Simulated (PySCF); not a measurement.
Compound: Pt(allyl)Cl(PH3), C3H8ClPPt (singlet state).
Z-matrix (Å and degrees, PBE0-D3(BJ)/def2-SVP geometry), rows numbered from 1:
```
Pt
C   1  2.1517
C   2  1.4161  1   69.18
C   3  1.4240  1   70.88  2   129.78
H   2  1.0960  1  103.27  3  -117.71
H   2  1.0927  1  118.47  3   112.89
H   3  1.0958  1  114.24  2  -115.32
H   4  1.0968  1  105.61  3   116.47
H   4  1.0939  1  120.16  3  -111.75
Cl  1  2.3608  2  100.63  3  -154.99
P   1  2.2907  2  174.80  3    59.89
H  11  1.4147  1  115.79  2  -160.72
H  11  1.4160  1  115.99  2    83.04
H  11  1.4209  1  122.87  2   -38.46
```

Computed with PySCF, PBE0-D3(BJ)/def2-SVP geometry optimisation, gas phase, def2 core potentials past Kr.

Masses are those of the commonest isotopes; rigid-rotor values at the optimised geometry. The values belong to one conformer.

Problem. What are A, B and C (cm⁻¹)?

Solution. Ia = 232.16, Ib = 362.99, Ic = 571.46 u·Å²; 505379 MHz·u·Å²/I gives 2177, 1392 and 884.4 MHz, that is A = 0.07261, B = 0.04644, C = 0.02950 cm⁻¹.

Problem. Classify the top.

Solution. An asymmetric top; Ray's κ = -0.214.

Problem. Is it planar, by Δ = Ic − Ia − Ib?

Solution. Not planar: Δ = Ic − Ia − Ib = -23.70 u·Å². For a rigid frame Δ = −2 Σ m c², so Σ m c² = 11.85 u·Å² lies off the ab plane: 8.31 from hydrogen and 3.54 from heavier atoms. The atom farthest from that plane is 1.52 Å away.

Problem. Give the coordinates in the principal-axis frame, origin at the centre of mass.

Solution. The sense of each axis is arbitrary; atoms in the order of the calculation.
```csv
atom,mass (u),a (Å),b (Å),c (Å)
Pt1,194.965,0.147,-0.020,0.007
C2,12.000,1.863,1.270,0.157
C3,12.000,2.210,0.037,-0.448
C4,12.000,1.921,-1.166,0.257
H5,1.008,1.980,1.408,1.237
H6,1.008,1.882,2.183,-0.443
H7,1.008,2.436,-0.001,-1.519
H8,1.008,2.089,-1.216,1.340
H9,1.008,2.039,-2.117,-0.270
Cl10,34.969,-1.595,1.574,-0.002
P11,30.974,-1.577,-1.528,-0.035
H12,1.008,-2.521,-1.356,-1.074
H13,1.008,-2.447,-1.507,1.082
H14,1.008,-1.371,-2.931,-0.130
```

Problem. Which lines would a microwave search look for?

Solution. The dipole components are |μa| = 1.69 D, |μb| = 4.51 D, |μc| = 0.18 D. Intensities carry the squares of the components, which stand as 0.14 : 1.00 : 0.00 (a : b : c). Some lines, for components of 0.1 D or more:

```tsv
type	branch	J(Ka,Kc)	MHz	lower level (cm⁻¹)
b	Q	3(2,1) ← 3(1,2)	2515	0.536
b	Q	3(1,2) ← 3(0,3)	3206	0.430
a	R	2(1,2) ← 1(1,1)	4045	0.102
c	Q	3(3,1) ← 3(2,1)	4506	0.620
b	R	2(1,2) ← 1(0,1)	4830	0.076
b	Q	3(3,1) ← 3(2,2)	5290	0.594
b	R	4(2,2) ← 3(3,1)	5602	0.771
b	Q	4(3,2) ← 4(2,3)	5698	0.893
b	Q	4(2,3) ← 4(1,4)	5874	0.697
b	Q	4(4,1) ← 4(3,2)	7050	1.083
a	R	3(2,1) ← 2(2,0)	7435	0.372
b	R	4(0,4) ← 3(1,3)	7752	0.436
b	R	4(1,4) ← 3(0,3)	8027	0.430
b	R	2(2,0) ← 1(1,1)	8101	0.102
a	R	4(1,3) ← 3(1,2)	9627	0.536
c	R	3(2,1) ← 2(1,1)	9967	0.288
c	R	3(2,2) ← 2(1,2)	10707	0.237
c	R	3(3,0) ← 2(2,0)	11984	0.372
b	R	4(3,2) ← 3(2,1)	13878	0.620
c	R	4(4,1) ← 3(3,1)	16422	0.771
b	R	4(4,0) ← 3(3,1)	16430	0.771
```

Problem. Estimate the classical rotational partition function at 100 K, 200 K and 500 K.

Solution. Point group C1, symmetry number σ = 1; q = (√π/σ)·√((kT/h)³/(ABC)), k/h = 20836.6 MHz/K: 103000 at 100 K, 291000 at 200 K, 1150000 at 500 K.

Not checked by PBE0-D3(BJ)/def2-SVP frequencies. Zero-point vibration and centrifugal distortion are left out. A rigid rotor knows nothing of internal rotation, which can split or shift real lines. Quadrupole hyperfine structure (35Cl) is left out.

The PBE0-D3(BJ)/def2-SVP geometry optimisation behind this (14 atoms in its input) needed 2.9 min on one thread of Arm Neoverse V2, with a peak memory of 0.6 GiB. The host was shared with other jobs, which can slow a run.
